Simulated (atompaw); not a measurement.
# Scattering properties, PAW (atompaw) potential for V (Z = 23)

atompaw 4.2.0.5 input, output lines left out:

```
V 23
GGA-PBESOL scalarrelativistic loggrid 1500 logderivrange -2 5 176
4 4 3 0 0 0
4 1 0
3 2 3
0 0 0
c
c
c
v
c
c
v
v
3
3.00 2.20 2.05 2.65
y
0.05
n
y
5.05
n
y
1.25
n
y
0.45
y
1.2
n
custom polynom2 7 10 vanderbiltortho sinc
bessel
3.00
3.00
3.00
3.00
2.05
2.05
3.00
3.00
```

The phase is arctan(r·u′/u) with u = r·R(r), unwrapped; energies in Ry, scanned from -2 to 5 Ry. A pole is an energy at which the radial function vanishes at the test radius. The pseudo phase is shifted by a multiple of π to meet the all-electron one at the reference energy, and phase errors are pseudo minus all-electron; the curves can meet again beyond the range given. Levels narrower than the energy grid can be missing from the lists of poles.

Task: For each channel, where are the poles, and over which energies does the pseudopotential scatter like the atom?

Result:

```csv
channel,radius (bohr),reference energy (Ry),"poles, all-electron","poles, pseudo",unbroken range about the reference energy with phases within 0.05 rad,phase error 1 Ry above the reference energy (rad)
s,3.01,-0.35,1.03,"1.02, 3.25",below 2.3,-0.000
p,3.01,-0.10,1.80,1.78,the whole range,-0.003
d,3.01,-0.38,"-0.26, 3.14","-0.26, 3.20",below 4.5,+0.001
f,3.01,0.45,3.41,3.44,below 4.6,-0.000
```

Phases in the f channel:

```json
{"E (Ry)": "-2.00", "all-electron": "1.375", "pseudo": "1.375"}
{"E (Ry)": "-1.76", "all-electron": "1.367", "pseudo": "1.367"}
{"E (Ry)": "-1.52", "all-electron": "1.358", "pseudo": "1.358"}
{"E (Ry)": "-1.28", "all-electron": "1.347", "pseudo": "1.347"}
{"E (Ry)": "-1.04", "all-electron": "1.335", "pseudo": "1.335"}
{"E (Ry)": "-0.80", "all-electron": "1.320", "pseudo": "1.320"}
{"E (Ry)": "-0.56", "all-electron": "1.302", "pseudo": "1.302"}
{"E (Ry)": "-0.32", "all-electron": "1.281", "pseudo": "1.281"}
{"E (Ry)": "-0.08", "all-electron": "1.254", "pseudo": "1.254"}
{"E (Ry)": "0.16", "all-electron": "1.220", "pseudo": "1.220"}
{"E (Ry)": "0.40", "all-electron": "1.174", "pseudo": "1.174"}
{"E (Ry)": "0.64", "all-electron": "1.108", "pseudo": "1.108"}
{"E (Ry)": "0.88", "all-electron": "1.007", "pseudo": "1.007"}
{"E (Ry)": "1.12", "all-electron": "0.837", "pseudo": "0.837"}
{"E (Ry)": "1.36", "all-electron": "0.517", "pseudo": "0.517"}
{"E (Ry)": "1.60", "all-electron": "-0.065", "pseudo": "-0.065"}
{"E (Ry)": "1.84", "all-electron": "-0.694", "pseudo": "-0.693"}
{"E (Ry)": "2.08", "all-electron": "-1.063", "pseudo": "-1.063"}
{"E (Ry)": "2.32", "all-electron": "-1.258", "pseudo": "-1.257"}
{"E (Ry)": "2.56", "all-electron": "-1.373", "pseudo": "-1.372"}
{"E (Ry)": "2.80", "all-electron": "-1.449", "pseudo": "-1.447"}
{"E (Ry)": "3.04", "all-electron": "-1.505", "pseudo": "-1.502"}
{"E (Ry)": "3.28", "all-electron": "-1.550", "pseudo": "-1.546"}
{"E (Ry)": "3.52", "all-electron": "-1.588", "pseudo": "-1.582"}
{"E (Ry)": "3.76", "all-electron": "-1.624", "pseudo": "-1.615"}
{"E (Ry)": "4.00", "all-electron": "-1.661", "pseudo": "-1.648"}
{"E (Ry)": "4.24", "all-electron": "-1.701", "pseudo": "-1.681"}
{"E (Ry)": "4.48", "all-electron": "-1.750", "pseudo": "-1.717"}
{"E (Ry)": "4.72", "all-electron": "-1.816", "pseudo": "-1.761"}
{"E (Ry)": "4.96", "all-electron": "-1.920", "pseudo": "-1.816"}
```

Run time: the atompaw run behind this took 3.5 s (wall time) on one thread (processor not recorded).
